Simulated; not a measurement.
W4+, configuration [Xe] 4f14 5d2. Method: scalar-relativistic Kohn-Sham, BLYP, spin-polarised, spherical densities, finite nucleus; open shells are filled with parallel spins first (spin-orbit coupling, left out, can overturn this in heavy ions); Fermi nuclear charge, rms radius 5.3658 fm; computed with a radial shooting solver on a logarithmic mesh with Libxc functionals.

Unscreened Slater integrals over Kohn-Sham orbitals (eV). They are taken over the spin-up orbitals. Empty in this configuration: 6s.

integral     value
F0(5d,5d)   14.732
F2(5d,5d)   7.8016
F4(5d,5d)   5.2001
F0(5d,4f)   18.781
F2(5d,4f)   4.5546
F4(5d,4f)   2.1730
G1(5d,4f)   1.7791
G3(5d,4f)   1.5597
G5(5d,4f)   1.2179
F0(5d,5p)   16.688
F2(5d,5p)   8.3113
G1(5d,5p)   9.9239
G3(5d,5p)   6.1593
F0(5d,5s)   17.361
G2(5d,5s)   6.4076
F0(5d,6s)   11.441
G2(5d,6s)   3.0287
F0(4f,4f)   41.423
F2(4f,4f)   19.997
F4(4f,4f)   12.609
F6(4f,4f)   9.0896
F0(4f,5p)   24.370
F2(4f,5p)   7.8518
G2(4f,5p)   3.4870
G4(4f,5p)   2.8131
F0(4f,5s)   27.367
G3(4f,5s)   4.3441
F0(4f,6s)   13.083
G3(4f,6s)  0.52967
F0(5p,5p)   19.985
F2(5p,5p)   10.814
F0(5p,5s)   21.321
G1(5p,5s)   14.258
F0(5p,6s)   12.145
G1(5p,6s)   1.1627
F0(5s,5s)   23.063
F0(5s,6s)   12.394
G0(5s,6s)  0.66778
F0(6s,6s)   10.020

Derived for the open shells (J is the average intra-shell exchange parameter used in DFT+U). 5d: Racah B = F2/49 - 5 F4/441 = 0.1003 eV, C = 35 F4/441 = 0.4127 eV, C/B = 4.12, F4/F2 = 0.667, J = (F2 + F4)/14 = 0.9287 eV.

Time and hardware: the run behind this took 0.46 s (wall time) on one thread (processor not recorded).
